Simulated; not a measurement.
Results of a calculation; reference values are marked as such.
The radium ion Ra50+, configuration [Kr] 4d2. Code: a radial shooting solver on a logarithmic mesh with Libxc functionals. Model: scalar-relativistic Kohn-Sham, r2SCAN, spin-polarised, spherical densities, finite nucleus; open shells are filled with parallel spins first (spin-orbit coupling, left out, can overturn this in heavy ions); meta-GGA in the generalised Kohn-Sham scheme; Fermi nuclear charge, rms radius 5.7211 fm.

Normalised radial functions P(r) = r R(r), r in bohr:

r         4d down    5s up
0.00229    0.0005   0.3080
0.002603   0.0007   0.3276
0.002958   0.0010   0.3465
0.003336   0.0014   0.3631
0.003791   0.0019   0.3787
0.004309   0.0027   0.3914
0.004897   0.0038   0.4001
0.005566   0.0054   0.4033
0.006275   0.0073   0.4002
0.007132   0.0102   0.3889
0.008106   0.0143   0.3676
0.009213   0.0198   0.3345
0.01047    0.0274   0.2883
0.01181    0.0371   0.2317
0.01342    0.0510   0.1568
0.01525    0.0697   0.0668
0.01733    0.0946  -0.0366
0.0197     0.1276  -0.1505
0.02221    0.1676  -0.2620
0.02525    0.2220  -0.3789
0.02869    0.2909  -0.4835
0.03261    0.3761  -0.5636
0.03706    0.4792  -0.6051
0.04212    0.6001  -0.5942
0.0475     0.7276  -0.5260
0.05398    0.8737  -0.3856
0.06135    1.0208  -0.1782
0.06973    1.1543   0.0808
0.07925    1.2545   0.3613
0.08936    1.2963   0.6039
0.1016     1.2604   0.7891
0.1154     1.1168   0.8444
0.1312     0.8483   0.7288
0.1491     0.4532   0.4323
0.1681    -0.0145   0.0220
0.1911    -0.5744  -0.4747
0.2172    -1.1323  -0.9077
0.2468    -1.6071  -1.1349
0.2805    -1.9201  -1.0480
0.3163    -2.0200  -0.6561
0.3595    -1.9121   0.0171
0.4086    -1.6213   0.7760
0.4643    -1.2266   1.3969
0.5278    -0.8212   1.7064
0.5998    -0.4813   1.6591
0.6763    -0.2554   1.3627
0.7686    -0.1109   0.9278
0.8736    -0.0401   0.5253
0.9929    -0.0118   0.2446
1.128     -0.0027   0.0921
1.272     -0.0006   0.0298
1.446     -0.0001   0.0069
1.644     0.0000   0.0012

4d down (empty): eigenvalue -2739.7 eV, 1 radial node at r = 0.168 bohr, <r> = 0.325 bohr, 90 % of the charge inside 0.472 bohr. 5s up (empty): eigenvalue -1919.7 eV, 4 radial nodes at r = 0.0166, 0.0671, 0.169, 0.358 bohr, <r> = 0.536 bohr, 90 % of the charge inside 0.744 bohr.

Run time: the run behind this needed 0.15 s on one thread (processor not recorded).
